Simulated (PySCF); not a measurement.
**Ionisation energy of Cf⁸⁶⁺ by level of theory**

Cf⁸⁶⁺ [Ne] 3s2 (1S) → Cf⁸⁷⁺ [Ne] 3s1 (2S), as a difference of total energies. Calculation: PySCF 2.14, in an uncontracted even-tempered set (18 s from 34 bohr⁻², ratio 2.2; 11 p from 44 bohr⁻², ratio 2.2; 5 d from 160 bohr⁻², ratio 2.4; 4 f from 240 bohr⁻², ratio 2.4; 4 g from 360 bohr⁻², ratio 2.4); no relativity, point nucleus. Correlated levels: outer shells: 1s2 frozen; virtual orbitals above 40 to 60 times the deepest correlated orbital energy dropped. The calculations carry no spin-orbit coupling.

```json
{"method": "UHF", "ionisation energy (eV)": "12118.4"}
{"method": "LDA", "ionisation energy (eV)": "12124.2"}
{"method": "PBE", "ionisation energy (eV)": "12129.6"}
{"method": "PBE0", "ionisation energy (eV)": "12127.1"}
{"method": "r2SCAN", "ionisation energy (eV)": "12116.7"}
{"method": "PBEsol", "ionisation energy (eV)": "12125.2"}
{"method": "MN15", "ionisation energy (eV)": "12117.8"}
{"method": "MP2 (outer shells)", "ionisation energy (eV)": "12125.4"}
{"method": "SCS-MP2 (outer shells)", "ionisation energy (eV)": "12126.5"}
```

Task: How much does correlation contribute at MP2 (outer shells)?

Result: 12125.4 − (12118.4) = 7.0 eV, measured against UHF.

The gap to the reference is mostly relativistic.

For comparison: 14080 ± 240 eV (theoretical estimate listed by NIST; NIST Atomic Spectra Database, ionization energies).
